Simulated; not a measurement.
Reactions of `[F][GeH2][O]C(F)(F)F`.

Gas-phase electronic energies from the program, PBE0-D4/def2-TZVP geometries. CCSD(T)/CBS is the MP2 limit (def2-TZVPP, def2-QZVPP) plus CCSD(T) − MP2 in def2-TZVPP, frozen cores. This one scheme is used for every species, atoms too. DFT in def2-TZVPP. Open shells (•) are unrestricted, without spin–orbit coupling. Spin–orbit coupling would lower the free atoms: a little for C, F, O; clearly for Ge. Bonds to Br, Ga, Ge are less sure, by a few kJ/mol each and by 10 to 20 or more in all where they break to atoms, as the def2 sets lack core-valence functions. Scalar relativity is left out up to krypton. One conformer a species, not always the lowest.

```tsv
reaction	CCSD(T)/CBS(def2) (kcal/mol)
`[F][GeH2][O]C(F)(F)F` → `[F][GeH]` + `OC(F)(F)F`	?
`[F][GeH2][O]C(F)(F)F` + `C=C(C)[SiH3]` → `C=[C](C)[GeH2][F]` + `FC(F)(F)O[SiH3]`	-9.8
`[F][GeH2][O]C(F)(F)F` + H₂ → `FC(F)(F)[O][GeH3]` + H–F	9.3
`[F][GeH2][O]C(F)(F)F` + HBr → `FC(F)(F)Br` + `[OH][GeH2][F]`	12.4
`[F][GeH2][O]C(F)(F)F` + `BC` → `C[BH][GeH2][F]` + `OC(F)(F)F`	10.7
`[F][GeH2][O]C(F)(F)F` + `[GaH3]` → `[F][GeH2][GaH2]` + `OC(F)(F)F`	?
`[F][GeH2][O]C(F)(F)F` + `C=CF` → `F/C=[CH]\[GeH2][F]` + `OC(F)(F)F`	9.9
`[F][GeH2][O]C(F)(F)F` + HCl → `FC(F)(F)[O][GeH2][Cl]` + H–F	-3.2
`[F][GeH2][O]C(F)(F)F` → C• + 4 F• + Ge• + 2 H• + O•	804.6
`[F][GeH2][O]C(F)(F)F` + H₂S → `[F][GeH2][SH]` + `OC(F)(F)F`	?
```

Fill in the missing values. (Best estimate.)

Computed: `[F][GeH2][O]C(F)(F)F` → `[F][GeH]` + `OC(F)(F)F`: +37.1 kcal/mol; `[F][GeH2][O]C(F)(F)F` + `[GaH3]` → `[F][GeH2][GaH2]` + `OC(F)(F)F`: +1.5 kcal/mol; `[F][GeH2][O]C(F)(F)F` + H₂S → `[F][GeH2][SH]` + `OC(F)(F)F`: -2.6 kcal/mol.

Largest T1 diagnostic: 0.014, for `[F][GeH]`.

Wall times of runs on species here (2 to 12 atoms): PBE0-D4/def2-TZVPP single point (22 runs), 0.05 to 9 s each on 2 to 4 threads, plus one NVIDIA H100 GPU for one of the runs; PBE0-D4/def2-TZVP vibrational analysis (17 runs), 0.15 s to 3.1 min each on 2 to 4 threads. They ran on various AMD EPYC, Arm Neoverse and Intel Xeon processors (where recorded). Some hosts and some GPUs were shared, and the program was a development build.
